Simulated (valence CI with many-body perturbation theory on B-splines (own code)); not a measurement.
# Fl CI: electric-dipole lines

Method: valence CI with perturbative core correlation (CI+MBPT): four valence electrons over a frozen Dirac-Fock core [Ne], radial functions for each j: 11 s, 11 p, 10 d, 8 f, 5 g, 2 h, with the one-electron correlation potential Σ1, the two-electron term Σ2, the three-electron term Σ3, Breit, model QED; selected CI, second order for the rest, scaled by the run's own slope (own B-spline code, finite nucleus).

No measured spectrum was set against this ion. As an estimate, large intervals hold to a few tenths of a per cent, small ones and those within an open d or f shell to about a per cent. Among the levels kept, up to 1000 cm⁻¹ of a level comes from second order outside the variational space, and about a tenth of that is noise between levels of different J, which matters for small intervals. The start configuration was taken from a lighter ion of the sequence.

Lines 201 to 250 of 543 in falling wavelength, among levels below 92920 × 10³ cm⁻¹, chosen from the strongest by gf and those to the six lowest levels. Wavelengths and rates use the calculated energies. Electric multipoles are in the length gauge, E1 and E2 with the static RPA response of the core. Weak lines are less certain than strong ones. Lines between different terms over intervals too small for the method are left out, as are lines whose strength nearly cancels. Where a level lies close to another of its J and parity, the split of strength between their lines is uncertain. The highest levels of a list are the least certain.

Levels are named by their leading jj configuration (3d3/2^4 stands for four electrons in 3d with j = 3/2), which in mixed levels can hold well under half, so a name can repeat and another be missing. Letters in brackets count levels of one name in rising energy.

```
λ vac (nm)                           Upper                           Lower   A (s⁻¹)  S (a.u.)
    0.3389      (3s 3p3/2^2 3d3/2) J=1 [c]          (3s^2 3p3/2 3d3/2) J=0  4.43e+13  2.55e-03
    0.3388   (3p1/2 3p3/2 3d3/2^2) J=2 [a]       (3p1/2^2 3p3/2 3d3/2) J=1  1.28e+13  1.23e-03
    0.3388      (3s 3p3/2^2 3d3/2) J=1 [c]          (3s^2 3p3/2 3d3/2) J=1  2.35e+13  1.36e-03
    0.3388      (3s 3p3/2^2 3d5/2) J=2 [a]          (3s^2 3p3/2 3d5/2) J=3  4.05e+13  3.88e-03
    0.3388       (3p1/2^2 3p3/2 3d5/2) J=2          (3s 3p1/2^2 3d5/2) J=2  3.13e+13  3.01e-03
    0.3387      (3s 3p3/2^2 3d5/2) J=3 [b]          (3s^2 3p3/2 3d5/2) J=3  1.09e+13  1.46e-03
    0.3387  (3s 3p1/2 3p3/2 3d3/2) J=2 [d]          (3s^2 3p1/2 3d3/2) J=1  9.18e+13  8.81e-03
    0.3387      (3s 3p3/2^2 3d5/2) J=1 [a]          (3s^2 3p3/2 3d5/2) J=2  1.15e+14  6.60e-03
    0.3386  (3s 3p1/2 3p3/2 3d3/2) J=1 [a]          (3s 3p1/2^2 3p3/2) J=2  2.91e+12  1.68e-04
    0.3386      (3s 3p3/2^2 3d3/2) J=2 [a]      (3s 3p1/2 3p3/2^2) J=2 [b]  8.81e+13  8.44e-03
    0.3385      (3s 3p3/2 3d3/2^2) J=2 [c]              (3s^2 3d3/2^2) J=2  9.63e+13  9.22e-03
    0.3385      (3s 3p3/2 3d3/2^2) J=3 [a]  (3s 3p1/2 3p3/2 3d3/2) J=2 [d]  1.10e+14  1.48e-02
    0.3385      (3s 3p3/2 3d3/2^2) J=1 [b]              (3s^2 3d3/2^2) J=2  6.63e+13  3.81e-03
    0.3384      (3s 3p3/2^2 3d5/2) J=3 [a]          (3s^2 3p3/2 3d5/2) J=2  9.54e+13  1.28e-02
    0.3383   (3p1/2 3p3/2 3d3/2^2) J=3 [b]      (3s 3p1/2 3d3/2^2) J=2 [b]  2.16e+14  2.89e-02
    0.3383           (3p1/2^2 3p3/2^2) J=2          (3s 3p1/2^2 3p3/2) J=1  5.00e+13  4.78e-03
    0.3382  (3s 3p1/2 3p3/2 3d5/2) J=4 [c]          (3s^2 3p1/2 3d5/2) J=3  6.55e+13  1.13e-02
    0.3382      (3s 3p3/2 3d3/2^2) J=2 [a]  (3s 3p1/2 3p3/2 3d3/2) J=1 [d]  2.61e+13  2.49e-03
    0.3382      (3s 3p3/2^2 3d3/2) J=1 [b]      (3s 3p1/2 3p3/2^2) J=1 [b]  3.21e+13  1.84e-03
    0.3382   (3p1/2 3p3/2 3d3/2^2) J=1 [c]      (3s 3p1/2 3d3/2^2) J=1 [b]  7.97e+13  4.56e-03
    0.3381      (3s 3p3/2^2 3d5/2) J=2 [b]          (3s^2 3p3/2 3d5/2) J=1  9.44e+13  9.00e-03
    0.3380          (3s 3p1/2 3p3/2^2) J=0          (3s^2 3p1/2 3p3/2) J=1  4.31e+13  8.20e-04
    0.3380  (3s 3p1/2 3p3/2 3d3/2) J=1 [d]          (3s^2 3p1/2 3d3/2) J=1  3.64e+13  2.08e-03
    0.3380   (3p1/2 3p3/2^2 3d3/2) J=1 [b]  (3s 3p1/2 3p3/2 3d3/2) J=2 [d]  6.99e+13  4.00e-03
    0.3379  (3s 3p1/2 3p3/2 3d5/2) J=3 [c]          (3s^2 3p1/2 3d5/2) J=2  1.07e+14  1.43e-02
    0.3379      (3s 3p3/2^2 3d5/2) J=4 [b]          (3s^2 3p3/2 3d5/2) J=3  1.04e+14  1.78e-02
    0.3379   (3p1/2 3p3/2 3d3/2^2) J=1 [a]       (3p1/2^2 3p3/2 3d3/2) J=1  2.33e+13  1.33e-03
    0.3378      (3s 3p3/2 3d3/2^2) J=3 [b]              (3s^2 3d3/2^2) J=2  4.73e+14  6.30e-02
    0.3377      (3s 3p3/2^2 3d3/2) J=1 [a]      (3s 3p1/2 3p3/2^2) J=1 [a]  3.99e+13  2.27e-03
    0.3377  (3s 3p1/2 3p3/2 3d3/2) J=3 [a]          (3s 3p1/2^2 3p3/2) J=2  3.26e+12  4.34e-04
    0.3377                (3s 3p3/2^3) J=2              (3s^2 3p3/2^2) J=2  1.80e+14  1.71e-02
    0.3377   (3p1/2 3p3/2 3d3/2^2) J=2 [c]      (3s 3p1/2 3d3/2^2) J=2 [b]  1.71e+13  1.63e-03
    0.3376   (3p1/2 3p3/2^2 3d3/2) J=2 [b]  (3s 3p1/2 3p3/2 3d3/2) J=1 [b]  3.43e+13  3.26e-03
    0.3376   (3p1/2 3p3/2^2 3d3/2) J=3 [a]  (3s 3p1/2 3p3/2 3d3/2) J=2 [b]  1.15e+14  1.52e-02
    0.3374      (3s 3p3/2 3d3/2^2) J=1 [c]          (3s^2 3d3/2^2) J=0 [b]  3.33e+14  1.90e-02
    0.3374  (3s 3p1/2 3d3/2 3d5/2) J=4 [a]          (3s 3p1/2^2 3d5/2) J=3  1.20e+13  2.04e-03
    0.3373   (3p1/2 3p3/2 3d3/2^2) J=1 [a]       (3p1/2^2 3p3/2 3d3/2) J=2  6.50e+13  3.69e-03
    0.3373          (3s^2 3d3/2^2) J=0 [a]          (3s^2 3p1/2 3d3/2) J=1  7.11e+13  1.35e-03
    0.3372  (3s 3p1/2 3p3/2 3d3/2) J=2 [b]          (3s^2 3p1/2 3d3/2) J=2  6.20e+13  5.87e-03
    0.3372  (3s 3p1/2 3p3/2 3d5/2) J=1 [b]          (3s^2 3p1/2 3d5/2) J=2  5.10e+13  2.89e-03
    0.3372      (3s 3p3/2^2 3d3/2) J=1 [a]      (3s 3p1/2 3p3/2^2) J=2 [b]  5.44e+13  3.09e-03
    0.3371   (3p1/2 3p3/2^2 3d3/2) J=2 [c]  (3s 3p1/2 3p3/2 3d3/2) J=1 [c]  4.17e+13  3.94e-03
    0.3371       (3p1/2^2 3p3/2 3d5/2) J=3          (3s 3p1/2^2 3d5/2) J=2  1.73e+13  2.29e-03
    0.3371      (3s 3p1/2 3p3/2^2) J=2 [b]          (3s^2 3p1/2 3p3/2) J=2  8.04e+13  7.60e-03
    0.3370      (3s 3p3/2^2 3d3/2) J=3 [b]          (3s^2 3p3/2 3d3/2) J=2  1.81e+14  2.40e-02
    0.3370          (3s 3p1/2^2 3p3/2) J=1              (3s^2 3p1/2^2) J=0  3.71e+13  2.10e-03
    0.3370   (3p1/2 3p3/2^2 3d3/2) J=1 [c]  (3s 3p1/2 3p3/2 3d3/2) J=1 [d]  5.82e+13  3.30e-03
    0.3370   (3p1/2 3p3/2 3d3/2^2) J=2 [c]      (3s 3p1/2 3d3/2^2) J=1 [b]  2.57e+13  2.43e-03
    0.3369   (3p1/2 3p3/2 3d3/2^2) J=1 [c]          (3s 3p1/2 3d3/2^2) J=0  1.11e+14  6.30e-03
    0.3369   (3p1/2 3p3/2^2 3d3/2) J=2 [c]  (3s 3p1/2 3p3/2 3d3/2) J=3 [c]  4.47e+13  4.22e-03
```

Time and hardware: the calculation behind this took 1.9 min of wall time on one thread of Arm Neoverse V2. The host was shared, so the time is rough.
